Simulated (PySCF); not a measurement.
Screening by computed properties: pick the candidate that meets the target.

All species are isolated and taken at one optimised geometry, non-relativistic unless stated. Electronic properties by PySCF.

Dipoles, sizes and rotational constants follow the conformer. The torsions of the flexible species, by atom-mapped SMILES:
- `[CH2:1]=[CH:2]/[CH:3]=[CH:4]\[CH2:5][OH:6]`: C1–C2–C3–C4 178°, C3–C4–C5–O6 128°, H–O6–C5–C4 -57°
- `[CH3:1]/[CH:2]=[CH:3]/[C:4]([CH3:5])=[O:6]`: C2–C3–C4–C5 0°

Problem. Wanted: HOMO–LUMO gap between 8.2 eV and 8.6 eV (CAM-B3LYP/def2-SVPD) and lowest triplet excitation (Tamm–Dancoff) above 2.8 eV (TDA CAM-B3LYP/def2-SVPD), at PBE0-D3(BJ)/def2-SVP geometries. Which candidate meets both?
A. `C=C/C=C\CO`
B. `C#C/C=C\C#CB(C)C`
C. `C/C=C/C(C)=O`
D. `[H][Ge]([H])([SH])[SH]`

Solution. C. Computed values:
| species | HOMO–LUMO gap | lowest triplet excitation (Tamm–Dancoff) |
| --- | --- | --- |
| C#C/C=C\C#CB(C)C | 6.79 eV | 2.52 eV |
| C=C/C=C\CO | 8.05 eV | 3.12 eV |
| C/C=C/C(C)=O | 8.39 eV | 3.44 eV |
| [H][Ge]([H])([SH])[SH] | 8.84 eV | 4.97 eV |

Time and hardware: 4 timed runs behind this (TDDFT CAM-B3LYP/def2-SVPD; inputs of 7 to 18 atoms) took 14 s to 4.4 min of wall time each, on one thread of Arm Neoverse V2 or Intel Xeon Platinum 8375C (where recorded). Some hosts were shared with other jobs, which can slow a run.
